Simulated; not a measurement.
Reaction (ligand exchange at the Si–O bond): `O[Si]1([O][AlH2])CN1` + H₂Se → `O[Si]1([SeH])CN1` + `[OH][AlH2]`

Gas-phase electronic energies from the program, PBE0-D4/def2-TZVP geometries. CCSD(T)/CBS adds triple-zeta CCSD(T) − MP2 to the extrapolated MP2 energy (def2 sets, frozen cores). This one scheme is used for every species. DFT in def2-TZVPP. B3LYP here is the variant with VWN-RPA as its local correlation; programs differ in this. For Se outer-core shells are correlated without core-valence functions, which leaves a few kJ/mol of doubt a bond. Scalar relativity is left out up to krypton. Each species was taken in one conformer, which may not be the lowest.

```
             level  ΔE (eV)
           ωB97X-V     0.69
           ωB97M-V     0.68
            r2SCAN     0.64
             B3LYP     0.69
   CCSD/def2-TZVPP     0.75
     HF/def2-QZVPP     0.95
SCS-MP2/def2-QZVPP     0.70
     MP2/CBS(def2)     0.60
```

(1) What does CCSD(T)/CBS give? (Estimate.)

Largest T1 diagnostic among the species: 0.012.

Results:

(1) The calculation gave: +0.67 eV. The listed levels differ from it by 0.02, 0.01, -0.03, 0.02, 0.08, 0.28, 0.03, -0.07 eV.

In def2-TZVPP, CCSD(T) changes the Hartree–Fock value by −0.22 eV (the triples alone add −0.04 eV) and MP2 changes it by −0.29 eV. From PBE to PBE0 (25 % exact exchange), in def2-TZVPP and without D4, ΔE moves by +0.08 eV.

CCSD(T)/CBS has its own doubt, a few kJ/mol and more with outer-core shells, so smaller differences from it don't rank the levels.

Wall-clock times of runs on species here (3 to 12 atoms): B97M-V/def2-TZVPP single point (2 runs), 1.9 to 2.3 s each on 2 threads; CCSD(T)/def2-TZVPP single point (4 runs), 1.4 s to 4.5 min each on 2 to 4 threads. They ran on various AMD EPYC, Arm Neoverse and Intel Xeon processors (where recorded). Some hosts were shared, so the times are rough. The program was a development build.
